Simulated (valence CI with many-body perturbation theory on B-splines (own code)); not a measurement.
**Mc84+: magnetic and hyperfine properties of the levels**

Computed by configuration interaction combined with many-body perturbation theory (CI+MBPT): three valence electrons over a frozen Dirac-Fock core [Ar] 3d10, a basis of 11 s, 11 p, 10 d, 8 f, 5 g, 2 h functions for each j, with the one-electron correlation potential Σ1 (screened to all orders), the two-electron term Σ2, the three-electron term Σ3, Breit, model QED; selected single and double excitations, second order for the rest, scaled by the run's own slope (own B-spline code, finite nucleus).

No measured spectrum was set against this ion. As an estimate, large intervals hold to a few tenths of a per cent, small ones and those within an open d or f shell to about a per cent. The list stops below the first excitations out of the core. The start configuration was taken from a lighter ion of the sequence.

A/g_I is the dipole constant over the nuclear g factor μ/I (μ in nuclear magnetons, uniformly magnetised nucleus), B/Q the quadrupole constant per barn. Both hold the static response of the core; the bare values leave it out. Large factors of s and p1/2 electrons are usually good to 5 to 10 %; those of open d and f shells near neutrality can be off by tens of per cent, and small factors of p3/2, d and f electrons come from cancelling terms and can be off by a factor of two or in sign, in half-filled shells by more. B is blank for J = 1/2, where it vanishes, and for nearly pure S terms. Energies count from the lowest level.

Levels are named by their leading jj configuration (3d3/2^4 stands for four electrons in 3d with j = 3/2), which in mixed levels can hold well under half, so a name can repeat and another be missing. Letters in brackets count levels of one name in rising energy.

```csv
Level,E (× 10³ cm⁻¹),g,A/g_I (MHz),A/g_I bare,B/Q (MHz/b),B/Q bare
(4s^2 4p1/2) J=1/2,0.00,0.641,1.23e+07,1.20e+07,,
(4s 4p1/2^2) J=1/2,1757.3,2.011,2.67e+07,2.60e+07,,
(4s^2 4p3/2) J=3/2,9138.6,1.318,339000,325000,839000,822000
(4s 4p1/2 4p3/2) J=3/2 [a],10671,1.603,4500000,4380000,695000,680000
(4s 4p1/2 4p3/2) J=5/2,10807,1.319,7980000,7790000,768000,752000
(4s 4p1/2 4p3/2) J=3/2 [b],10968,1.020,1350000,1310000,368000,360000
(4s 4p1/2 4p3/2) J=1/2,10993,1.307,-1.24e+07,-1.21e+07,,
(4s^2 4d3/2) J=3/2,11727,0.793,144000,145000,168000,166000
(4p1/2^2 4p3/2) J=3/2,12721,1.303,461000,440000,793000,776000
(4s 4p1/2 4d3/2) J=3/2 [a],13127,0.514,-1650000,-1610000,153000,151000
(4s 4p1/2 4d3/2) J=5/2,13263,1.002,7880000,7700000,126000,125000
(4s^2 4d5/2) J=5/2,13289,1.186,92900,92900,147000,144000
(4s 4p1/2 4d3/2) J=1/2,13458,0.425,-1.27e+07,-1.24e+07,,
(4s 4p1/2 4d3/2) J=3/2 [b],13500,1.221,6960000,6790000,103000,102000
(4s 4p1/2 4d5/2) J=5/2 [a],14835,1.346,2060000,2020000,139000,135000
(4s 4p1/2 4d5/2) J=7/2,14948,1.223,5570000,5440000,84200,81600
(4s 4p1/2 4d5/2) J=5/2 [b],15032,1.033,318000,314000,137000,134000
(4s 4p1/2 4d5/2) J=3/2,15052,1.122,-7600000,-7410000,75100,73100
(4p1/2^2 4d3/2) J=3/2,15133,0.780,176000,172000,162000,160000
(4s^2 4f5/2) J=5/2,15850,0.844,27500,33500,50400,44800
(4s^2 4f7/2) J=7/2,16370,1.130,68000,68900,55100,45200
(4p1/2^2 4d5/2) J=5/2,16824,1.183,-18200,-11800,124000,120000
(4s 4p1/2 4f5/2) J=5/2 [a],17370,0.692,-1340000,-1310000,47100,41700
(4s 4p1/2 4f5/2) J=7/2,17490,0.984,5550000,5420000,368,-4150
(4s 4p1/2 4f5/2) J=5/2 [b],17562,1.057,3550000,3470000,70100,65400
(4s 4p1/2 4f5/2) J=3/2,17567,0.650,-7730000,-7540000,8640,5920
(4s 4p1/2 4f7/2) J=7/2 [a],17922,1.219,1060000,1040000,43600,34000
(4s 4p1/2 4f7/2) J=9/2,18042,1.172,4350000,4250000,-13500,-22000
(4s 4p1/2 4f7/2) J=7/2 [b],18079,1.046,257000,256000,84900,75700
(4s 4p1/2 4f7/2) J=5/2,18103,1.067,-5380000,-5240000,14500,7540
(4p1/2^2 4f5/2) J=5/2,19353,0.842,45100,46800,22800,17700
(4s 4p3/2^2) J=5/2,19880,1.445,5630000,5480000,78400,76800
(4p1/2^2 4f7/2) J=7/2,19909,1.130,16200,22300,16900,7670
(4s 4p3/2^2) J=1/2,20126,1.962,2.67e+07,2.61e+07,,
(4s 4p3/2^2) J=3/2,20165,1.187,-4920000,-4810000,-61100,-60000
(4p1/2 4p3/2^2) J=3/2,21781,1.447,-1920000,-1890000,17300,16900
(4p1/2 4p3/2^2) J=5/2,21801,1.179,2880000,2800000,14300,14100
(4p1/2 4p3/2^2) J=1/2,21924,0.650,1.24e+07,1.21e+07,,
(4s 4p3/2 4d3/2) J=3/2 [a],22399,1.256,2420000,2350000,7350,6330
(4s 4p3/2 4d3/2) J=1/2 [a],22404,2.177,1.20e+07,1.17e+07,,
```

The run behind this took 81 s of wall time on one thread of Arm Neoverse V1. The host was shared with other jobs.
